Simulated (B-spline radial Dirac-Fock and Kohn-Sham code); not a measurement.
**X-ray scattering factor of Es⁴²⁺**

System: Es⁴²⁺, 1s2 2s2 2p6 3s2 3p6 3d10 4s2 4p6 4d10 4f11.

Level of theory: configuration-average Dirac-Fock orbitals; an atomic code on a B-spline grid. f₀ is the Fourier transform of the spherical electron density, S the Waller-Hartree incoherent function, and s = sin θ/λ.

```tsv
s (Å⁻¹)	f₀	S
0	57.000	0.000
0.05	56.940	0.043
0.1	56.760	0.170
0.15	56.462	0.380
0.2	56.048	0.671
0.25	55.523	1.038
0.3	54.891	1.479
0.35	54.157	1.986
0.4	53.329	2.555
0.45	52.412	3.179
0.5	51.415	3.852
0.6	49.213	5.317
0.7	46.791	6.898
0.8	44.220	8.545
0.9	41.570	10.216
1	38.906	11.876
1.1	36.286	13.500
1.2	33.757	15.070
1.4	29.125	18.021
1.6	25.202	20.716
1.8	22.039	23.189
2	19.579	25.481
2.5	15.686	30.577
3	13.445	34.811
3.5	11.664	38.179
4	10.011	40.810
5	7.329	44.616
6	5.752	47.291
```

f₀ starts at the number of electrons, 57, and has fallen to half at s ≈ 1.43 Å⁻¹. The sum of ⟨r²⟩ over the electrons is 3.268 bohr².

Values without a named source are computed, but for edge energies of neutral atoms, which are taken from tables.
